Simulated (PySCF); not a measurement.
**`C#C[Si@@H]1[SiH2][SiH2][Si@H]1F`, C$_{2}$H$_{7}$FSi$_{4}$**

Geometry:
| atom | x (Å) | y (Å) | z (Å) |
| --- | --- | --- | --- |
| C1 | 3.476 | -0.056 | -0.024 |
| C2 | 2.364 | 0.011 | 0.430 |
| Si3 | 0.631 | 0.082 | 1.079 |
| Si4 | -0.741 | -1.653 | 0.213 |
| Si5 | -1.915 | -0.075 | -1.094 |
| Si6 | -0.666 | 1.661 | -0.111 |
| F7 | -1.617 | 2.439 | 0.968 |
| H8 | 4.453 | -0.111 | -0.414 |
| H9 | 0.834 | 0.221 | 2.533 |
| H10 | -0.054 | -2.734 | -0.506 |
| H11 | -1.532 | -2.375 | 1.222 |
| H12 | -1.715 | -0.206 | -2.545 |
| H13 | -3.377 | -0.033 | -0.954 |
| H14 | -0.140 | 2.828 | -0.819 |

The calculation used TDDFT wB97X-D/aug-cc-pVDZ circular dichroism and optical rotation, one conformer, gas phase in PySCF 2.14.0. Geometry: GFN2-xTB.

Stereocentres: Si3 R, Si6 R.

Task: Give the optical rotatory dispersion at 633, 589.3, 546, 436, 405, 365, 355 nm.

Result: [α] in deg dm⁻¹ (g/mL)⁻¹:
```tsv
λ (nm)	origin-invariant length gauge	modified velocity gauge	length gauge (centre of mass)	isotropic polarisability (au)
633	+24.1	+26.9	+22.1	144.1
589.3	+31.6	+35.1	+29.2	145.1
546	+43.1	+47.7	+40.4	146.3
436	+130.6	+141.6	+125.9	151.5
405	+207.3	+223.3	+201.7	154.0
365	+469.1	+499.9	+461.6	158.5
355	+615.9	+654.3	+607.9	159.9
```

The shortest wavelength is close to the first absorption, where this undamped response comes out too large.

Task: And for the mirror image at 589.3 nm?

Result: -31.6 deg dm⁻¹ (g/mL)⁻¹ (origin-invariant length gauge): the same size and the opposite sign.

Task: What is the molar rotation [Φ] = [α]·M/100 of the geometry above at 589.3 nm?

Result: With M = 162.42 g/mol, +51.3 deg cm² dmol⁻¹ (origin-invariant length gauge).

The first excitation lies at 4.08 eV (304 nm) with R = +7.6 × 10⁻⁴⁰ esu² cm² (velocity form).

Timing: the PySCF run behind this (14 atoms in its input) needed 3.4 min of wall time on one thread of Arm Neoverse N1, with a peak memory of 1.1 GiB. The host was shared with other jobs, which can slow a run.
